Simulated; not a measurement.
Reactions of C6H10 (`C#CCCCC`).

Computed with an electronic-structure code on PBE0-D4/def2-TZVP structures; ΔE is electronic, products minus reactants. CCSD(T)/CBS adds triple-zeta CCSD(T) − MP2 to the extrapolated MP2 energy (def2 sets, frozen cores). This one scheme is used for every species, atoms too. DFT in def2-TZVPP. Open shells (•) are unrestricted, without spin–orbit coupling. Spin–orbit coupling would lower the free atoms: a little for C. def2 core potentials past Kr. Bonds to Sb, Sn are less sure, by a few kJ/mol each and by 10 to 20 or more in all where they break to atoms, as the def2 sets lack core-valence functions. Each species was taken in one conformer, which may not be the lowest.

| reaction | CCSD(T)/CBS(def2) (kcal/mol) |
| --- | --- |
| `C#CCCCC` + CH₃NH₂ → `CCCCNC` + `C#C` | 10.4 |
| `C#CCCCC` + `CCO` → `C#CCOCC` + `CCC` | 10.3 |
| `C#CCCCC` + NH₃ → `C#CCCN` + `CC` | ? |
| `C#CCCCC` + SiH₄ → `C#CCC[SiH3]` + `CC` | ? |
| `C#CCCCC` + `[CH3][SbH][OH]` → `CC[O][SbH][CH3]` + `C#CCC` | 10.3 |
| `C#CCCCC` → 6 C• + 10 H• | 1586.1 |
| `C#CCCCC` → `CCC#CCC` | -3.6 |
| `C#CCCCC` + `C#N` → `CCCC#N` + `C#CC` | -8.1 |
| `C#CCCCC` → `CC1CC=CC1` | -28.8 |
| `C#CCCCC` + `[SH][SnH3]` → `CC[S][SnH3]` + `C#CCC` | ? |

Q: Fill in the missing values. (Estimate.)

A: Computed: `C#CCCCC` + NH₃ → `C#CCCN` + `CC`: +9.2 kcal/mol; `C#CCCCC` + SiH₄ → `C#CCC[SiH3]` + `CC`: -6.1 kcal/mol; `C#CCCCC` + `[SH][SnH3]` → `CC[S][SnH3]` + `C#CCC`: +2.9 kcal/mol.

Largest T1 diagnostic: 0.014, for `C#N`.

Wall-clock times of runs on species here (3 to 19 atoms): PBE0-D4/def2-TZVPP single point (22 runs), 0.3 to 5 s each on 2 to 4 threads, plus one NVIDIA H100 GPU for 5 of the runs; PBE0-D4/def2-TZVP vibrational analysis (17 runs), 3.6 s to 3.6 min each on 2 to 4 threads, plus one NVIDIA H100 GPU for 3 of the runs. They ran on various AMD EPYC and Arm Neoverse processors (where recorded). Some hosts and some GPUs were shared with other jobs. The program was a development build.
